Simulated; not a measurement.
```yaml
crystal:
  periodic: [false, false, false]
  atoms:
    - {symbol: Al, position_ang: [-0.941946, -0.989218, -1.528020]}
    - {symbol: Al, position_ang: [-0.750040, -1.356512, 1.340562]}
    - {symbol: Al, position_ang: [0.750061, 1.356493, -1.340552]}
    - {symbol: Al, position_ang: [0.941953, 0.989201, 1.528007]}
    - {symbol: As, position_ang: [-1.036461, 0.966223, -2.737836]}
    - {symbol: As, position_ang: [2.537913, 1.749230, 0.054351]}
    - {symbol: As, position_ang: [-0.848952, -2.946222, -0.320596]}
    - {symbol: As, position_ang: [-0.652529, 0.230795, 3.004085]}
basis:
  gaussian: {orbitals: def2-TZVP}
magnetization: {spin_polarized: true, initial_magnetization: 2}
hamiltonian: {xc: pbe0, dispersion: d4}
scf: {omitted_lower_state_checks: [starts]}
output: {orbitals: {seedname: orbitals}}
```

```sh
$ dft run in.yaml --threads 4 --pin off --events-out ev --progress --plain --max-ram 4787MiB
```

(1) Does this run fit into the memory that it is given?

Answers

(1) No. It has 340 basis functions, and the program plans for 6 GiB where 5 GiB are given.

The PBE0-D4/def2-TZVP single point behind this (8 atoms in its input) lasted 3.1 s of wall time on 4 threads of Arm Neoverse V2. The host was shared, and the program was a development build.
